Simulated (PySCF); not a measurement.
ClTl, charge -1, doublet, geometry from GFN2-xTB (such geometries of metal compounds can be far from the true shape) (a state made from the parent by changing its charge; the spin is typed, not shown lowest) (core potentials on Tl).

Here is a job for PySCF.
```python
from pyscf import gto, scf

mol = gto.M(
    atom='''
Tl   -0.00000000   -0.00000000   -0.47641043
Cl    0.00000000    0.00000000    2.26995558
''',
    basis='def2-svp',
    ecp={'Tl': 'def2-svp'},
    charge=-1,
    spin=1,
    verbose=4,
)

mf = scf.UHF(mol)
mf.kernel()
mf.analyze()
```

### Question
What does this run give for the HOMO energy, number of basis functions, <S^2>, nuclear repulsion energy?

### Answer

```json
{
  "HOMO energy": "-0.17 eV",
  "number_of_basis_functions": "44",
  "<S^2>": "0.758",
  "nuclear_repulsion_energy": "68.7877 Eh"
}
```

These values belong to the state on which the SCF converged, which isn't shown to be the lowest.
